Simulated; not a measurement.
The neptunium ion Np61+, configuration [Ar] 3d10 4s2 4p2 (the NIST ground configuration).

Method: scalar-relativistic Kohn-Sham, LB94 model potential, spin-polarised, spherical densities, finite nucleus; open shells are filled with parallel spins first (spin-orbit coupling, left out, can overturn this in heavy ions); Fermi nuclear charge, rms radius 5.7436 fm; computed with a radial shooting solver on a logarithmic mesh with Libxc functionals.

Energy parts (eV):
kinetic: 837502.47
electron-nucleus: -1638044.39
Hartree: 112911.73
(The LB94 potential has no energy functional, so no total or exchange-correlation energy is given.)

Orbitals (lengths in bohr, moments of r in powers of bohr; <r^-3> diverges for s and p1/2):
| orbital | occ. | eigenvalue (eV) | <r^-3> | <1/r> |
|---|---|---|---|---|
| 1s up | 1 | -123131.1 | - | 125.1 |
| 1s down | 1 | -123130.9 | - | 125.1 |
| 2s up | 1 | -26133.00 | - | 29.56 |
| 2s down | 1 | -26131.08 | - | 29.56 |
| 2p up | 3 | -22289.05 | 50240 | 24.58 |
| 2p down | 3 | -22286.38 | 50230 | 24.58 |
| 3s up | 1 | -9212.235 | - | 11.06 |
| 3s down | 1 | -9211.196 | - | 11.05 |
| 3p up | 3 | -8136.109 | 12740 | 9.678 |
| 3p down | 3 | -8135.483 | 12720 | 9.671 |
| 3d up | 5 | -7252.416 | 1414 | 8.976 |
| 3d down | 5 | -7251.750 | 1413 | 8.972 |
| 4s up | 1 | -4535.249 | - | 5.435 |
| 4s down | 1 | -4533.268 | - | 5.455 |
| 4p up | 2 | -4130.723 | 4550 | 4.906 |
| 4p down | 0 | -4127.313 | 4590 | 4.925 |

The highest occupied level is 4p up at -4130.7 eV. The spin density at the nucleus is -166.3 e/bohr^3 (1s -92.6, 2s 103.3, 3s 137.3, 4s -314.3). The density falls to 0.001 e/bohr^3 at r = 0.74 bohr.

Cost: the calculation behind this took 0.32 s of wall time on one thread (processor not recorded).
